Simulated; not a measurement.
The numbers below are computed, except where a source is named.
Question: The table gives one normalised radial function P(r) = r R(r) (large component) of Cm78+ in [Ar] (r in bohr). Code: a radial shooting solver on a logarithmic mesh with Libxc functionals. Model: Dirac Kohn-Sham, PBE, spin-unpolarised, spherical densities, finite nucleus; Fermi nuclear charge, rms radius 5.8153 fm.

r           P
0.001373   0.0266
0.001703   0.0392
0.002114   0.0576
0.002603   0.0830
0.00323    0.1206
0.004009   0.1740
0.004976   0.2485
0.006176   0.3509
0.007665   0.4880
0.009513   0.6662
0.01171    0.8790
0.01454    1.1378
0.01804    1.4157
0.02239    1.6714
0.02779    1.8351
0.03449    1.8095
0.0428     1.4876
0.0527     0.8274
0.06541   -0.2016
0.08118   -1.4055
0.1007    -2.4511
0.125     -2.9635
0.1552    -2.7486
0.1926    -1.9688
0.2371    -1.0912
0.2943    -0.4266
0.3653    -0.1117
0.4533    -0.0179

Which n and l does it have? It may be an empty orbital.

Answer: n = 3, l = 1: the number of nodes gives n - l - 1 = 1, the rise at small r points to l (this Dirac orbital starts outside the nucleus as r^gamma with gamma = sqrt((l + 1)^2 - (Z/c)^2) = 1.87; the j = 3/2 orbital of l + 1 starts with the same power, but with a smaller coefficient, and then steepens), and the extent must fit the shell. The curve is that of 3p3/2; the two j differ most near the nucleus, where j = l - 1/2 has the larger amplitude, and in heavy atoms j = l - 1/2 is also the more compact. 3p3/2: eigenvalue -10691.1 eV, 1 radial node at r = 0.0630 bohr, <r> = 0.138 bohr, 90 % of the charge inside 0.205 bohr.

Run time: the calculation behind this took 0.06 s on one thread (processor not recorded).
